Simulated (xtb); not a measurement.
xtb input (GFN-FF):

```bash
xtb mol.xyz --gfnff --opt tight --chrg 0 --uhf 0
```
mol.xyz:
```
3

Si    -0.24675166    -0.31480560     0.45207189
H     -0.98134586    -1.21116338    -0.55911929
F      0.49287435     0.62427130    -0.64109857
```

Output:

```
           -------------------------------------------------
          |                Calculation Setup                |
           -------------------------------------------------

          ==================== Thresholds ====================
          CN  :   150.00000
          rep :   500.00000
          disp:  2500.00000
          HB1 :   250.00000
          HB2 :   450.00000

          Pauling EN used:
          Z : 1  EN :  2.20
          Z : 9  EN :  3.98
          Z :14  EN :  1.90
          electric field strengths (au): 0.000

           -------------------------------------------------
          |           Force Field Initialization            |
           -------------------------------------------------

          distances ...
          ----------------------------------------
          generating topology and atomic info file ...
          pair mat ...
          computing topology distances matrix with Floyd-Warshall algo ...
          making topology EEQ charges ...
          #fragments for EEQ constrain: 1
          ----------------------------------------
          generating topology and atomic info file ...
          pair mat ...
          computing topology distances matrix with Floyd-Warshall algo ...
          making topology EEQ charges ...
          #fragments for EEQ constrain: 1
          rings ...
          # BATM   0
          # H in HB   1
          doing iterative Hueckel for 1 subsystem(s) ...

  atom   neighbors  erfCN metchar sp-hybrid imet pi  qest     coordinates
    1  Si      2    1.87   0.09         2    0    0   0.256   -0.466293   -0.594896    0.854292
    2  H       1    0.93   0.02         0    0    0   0.039   -1.854475   -2.288767   -1.056582
    3  F       1    0.98   0.00         0    0    0  -0.295    0.931398    1.179702   -1.211501

          #atoms :   3
          #bonds :   2
          #angl  :   1
          #tors  :   0
          #nmol  :   1
          #optfrag :   1
           -------------------------------------------------
          |                   G F N - F F                   |
          |          A general generic force-field          |
          |                  Version 1.0.3                  |
           -------------------------------------------------
          Number of HB bonds (bound hydrogen)     6
          Number of HB bonds (unbound hydrogen)   0
          Number of XB bonds                      0

 E+G (total)                   0 d,  0 h,  0 min,  0.000 sec
[...]
   gradient norm :     0.0000216 Eh/α   predicted    -0.2839076E-07 ( -27.23%)
   displ. norm   :     0.0002411 α      lambda       -0.6123064E-09
   maximum displ.:     0.0002380 α      in ANC's #1, #3, #2, ...

   *** GEOMETRY OPTIMIZATION CONVERGED AFTER 8 ITERATIONS ***

------------------------------------------------------------------------
 total energy gain   :        -0.0046075 Eh       -2.8912 kcal/mol
 total RMSD          :         0.1606053 a0        0.0850 Å
 total power (kW/mol):        -1.5121181 (step)-9763.7740 (real)
------------------------------------------------------------------------

 ANCopt (total)                0 d,  0 h,  0 min,  0.001 sec
 optimizer setup                ...        0 min,  0.000 sec (  8.974%)
 model hessian                  ...        0 min,  0.000 sec ( 15.085%)
 ANC generation                 ...        0 min,  0.000 sec (  9.311%)
 coordinate transformation      ...        0 min,  0.000 sec (  2.397%)
 single point calculation       ...        0 min,  0.000 sec ( 15.187%)
 optimization log               ...        0 min,  0.000 sec ( 12.531%)
 hessian update                 ...        0 min,  0.000 sec (  1.194%)
 rational function              ...        0 min,  0.000 sec ( 15.098%)

================
 final structure:
================
3
 xtb: 6.7.1 (edcfbbe)
Si          -0.26366768783930       -0.33589913205114        0.45490152035688
H           -0.90953432232158       -1.12195532213450       -0.55163865099932
F            0.43797884016088        0.55615677418564       -0.65140883935756

 Bond Distances (Angstroems)
 ---------------------------
Si1-H2=1.4311        Si1-F3=1.5849        H2-Si1=1.4311        F3-Si1=1.5849
 Si H  Rav=1.4311 sigma=0.0000  Rmin=1.4311  Rmax=1.4311     1
 Si F  Rav=1.5849 sigma=0.0000  Rmin=1.5849  Rmax=1.5849     1

 selected bond angles (degree)
 --------------------
F3-Si1-H2= 91.03

 selected dihedral angles (degree)
 ---------------------------------

           -------------------------------------------------
          |                Final Singlepoint                |
           -------------------------------------------------
         :::::::::::::::::::::::::::::::::::::::::::::::::::::
         ::                     SUMMARY                     ::
         :::::::::::::::::::::::::::::::::::::::::::::::::::::
         :: total energy              -0.234939906574 Eh    ::
         :: gradient norm              0.000021646135 Eh/a0 ::
         ::.................................................::
         :: bond energy               -0.221360795677 Eh    ::
         :: angle energy               0.000007841550 Eh    ::
         :: torsion energy             0.000000000000 Eh    ::
         :: repulsion energy           0.014720185548 Eh    ::
         :: electrostat energy        -0.027831212868 Eh    ::
         :: dispersion energy         -0.000475925128 Eh    ::
         :: HB energy                  0.000000000000 Eh    ::
         :: XB energy                  0.000000000000 Eh    ::
         :: bonded atm energy          0.000000000000 Eh    ::
         :: external energy            0.000000000000 Eh    ::
         :: add. restraining           0.000000000000 Eh    ::
         :: total charge               0.000000000000 e     ::
         :::::::::::::::::::::::::::::::::::::::::::::::::::::

           -------------------------------------------------
          |                Property Printout                |
           -------------------------------------------------

molecular dipole:
                 x           y           z       tot (Debye)
 q only:       -0.476      -0.602       0.616       2.501
           -------------------------------------------------
          |                Geometry Summary                 |
           -------------------------------------------------

      molecular mass/u    :       48.0918426
   center of mass at/Å    :       -0.0000228       0.0000277      -0.0032357
  moments of inertia/u·Å² :        0.1987707E+01   0.2893680E+02   0.3092451E+02
rotational constants/cm⁻¹ :        0.8480944E+01   0.5825673E+00   0.5451221E+00

 * 2 selected distances

     #   Z          #   Z                                           value/Å
     1  14 Si       2   1 H                                       1.4311365 (min)
     1  14 Si       3   9 F                                       1.5849273 (max)

 * 2 distinct bonds (by element types)

   Z      Z             #   av. dist./Å        max./Å        min./Å
   1 H   14 Si          1     1.4311365     1.4311365     1.4311365
   9 F   14 Si          1     1.5849273     1.5849273     1.5849273

optimized geometry written to: xtbopt.xyz

           -------------------------------------------------
          | TOTAL ENERGY               -0.234939906574 Eh   |
          | GRADIENT NORM               0.000021646135 Eh/α |
           -------------------------------------------------
########################################################################
[WARNING] Runtime exception occurred
-1- gfnff_setup: Could not read topology file.
########################################################################

------------------------------------------------------------------------
------------------------------------------------------------------------
 total:
 SCF:
Note: The following floating-point exceptions are signalling: IEEE_UNDERFLOW_FLAG IEEE_DENORMAL
normal termination of xtb
 ANC optimizer:
```
